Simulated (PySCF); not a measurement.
Compound: C8H6F (doublet state).
Geometry (GFN2-xTB, Å), atoms numbered from 1 in this order:
```
atom  x, y, z in Å
F1    -1.995    1.925   -0.099
C2    -1.376    0.740   -0.035
C3    -1.417   -0.122    0.999
C4    -0.558   -1.227    0.684
C5    -0.073   -1.106   -0.713
C6    -0.298    0.375   -1.031
C7     0.898    1.031   -0.366
C8     1.511    0.209    0.488
C9     0.929   -1.140    0.427
H10   -1.983   -0.008    1.904
H11   -0.129   -1.868   -1.471
H12   -0.486    0.664   -2.062
H13    1.108    2.075   -0.514
H14    2.326    0.466    1.139
H15    1.540   -2.006    0.628
```

The hyperfine couplings belong to this conformer and change with its torsions.

Identity: `FC1=C[C]2[C@H]3[C@@H]1C=C[C@@H]23` [radical].

Method used: UKS B3LYP, pcH-1 on C F H, non-relativistic, mean-field spin-orbit, GIAO (PySCF 2.14.0). Isolated species at its GFN2-xTB geometry (one conformer only). Couplings are sensitive to structure, and on GFN2-xTB geometries they can be far from those on DFT ones. The SCF solution wasn't tested for stability.

Mulliken spin populations: F1 +0.015, C2 +0.154, C3 -0.092, C4 +0.842, C5 -0.031, C6 +0.010, C7 +0.059, C8 -0.009, C9 -0.001, H10 +0.009, H11 +0.026, H12 -0.002, H13 +0.005, H14 +0.001, H15 +0.013.

(1) What dipolar couplings does the calculation give for H10, H11, H12, H13, H14, H15?

(2) Estimate them with point dipoles: put each population ρk at its nucleus, leave out the nucleus itself and the atom bound to it, and sum T = Σ [ρk/(2S)]·C·(3 n nᵀ − 1)/r³ with C = μ0 gₑ μB g_N μN/(4π h) = 79.06 MHz Å³.

(3) If all the spin sat on C4, T∥ = 2C/r³. What distance does the computed T3 of H12 then imply?

Answers

(1) 
| atom | position | distance from C4 (Å) | T1 (MHz) | T2 | T3 |
| --- | --- | --- | --- | --- | --- |
| H10 | β, 2 bonds from C4 | 2.24 | -5.46 | -2.59 | 8.05 |
| H11 | β, 2 bonds from C4 | 2.29 | -5.03 | -3.69 | 8.73 |
| H12 | γ, 3 bonds from C4 | 3.33 | -2.64 | -1.83 | 4.47 |
| H13 | 4 bonds from C4 | 3.89 | -3.13 | -1.23 | 4.36 |
| H14 | γ, 3 bonds from C4 | 3.38 | -2.12 | -0.82 | 2.94 |
| H15 | β, 2 bonds from C4 | 2.24 | -6.16 | -4.20 | 10.36 |

(2) 
```tsv
atom	T1 (MHz)	T2	T3	T3, computed	difference in T3 (%)
H10	-7.22	-4.39	11.61	8.05	+44
H11	-5.79	-5.17	10.96	8.73	+26
H12	-2.20	-1.95	4.15	4.47	-7
H13	-1.51	-1.18	2.69	4.36	-38
H14	-2.29	-1.21	3.50	2.94	+19
H15	-5.94	-5.75	11.69	10.36	+13
```

In T3 the estimate is closest for H12 (-7 %, 3.33 Å from C4) and worst for H10 (+44 %, 2.24 Å).

(3) r = (2 × 79.06/4.47)^(1/3) = 3.28 Å, against 3.33 Å in the structure.

The PySCF run behind this (15 atoms in its input) took 1.7 min of wall time on one thread of Arm Neoverse V2, with a peak memory of 1 GiB. The host was shared with other jobs.
